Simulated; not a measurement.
Species: U4+. Configuration: [Rn] 5f2. Method: Dirac Kohn-Sham, BLYP, spin-unpolarised, spherical densities, point nucleus; open shells are shared between the two j in proportion to 2j + 1; computed with a radial shooting solver on a logarithmic mesh with Libxc functionals.

Normalised radial functions P(r) = r R(r) (large component), r in bohr:

```
   r/bohr * 5f5/2 (the largest magnitude, 0.925, reaches the edge; | marks zero)
0.0008446                             *
 0.001311                             *
 0.002036                             *
 0.003162                             *
 0.004909                             *
 0.007623                             *
  0.01184                             *
  0.01838                             *
  0.02853                             *
  0.04431                             |*
  0.06935                             | *
   0.1077                             |     *
   0.1672                             |          *
   0.2596                             |            *
   0.4031                             |  *
   0.6259             *               |
   0.9718  *                          |
    1.509       *                     |
    2.343                   *         |
    3.638                           * |
    5.648                             *
```

5f5/2: eigenvalue -39.837 eV, 1 radial node at r = 0.435 bohr, <r> = 1.32 bohr, 90 % of the charge inside 2.07 bohr.

The run behind this took 0.39 s of wall time on one thread (processor not recorded).
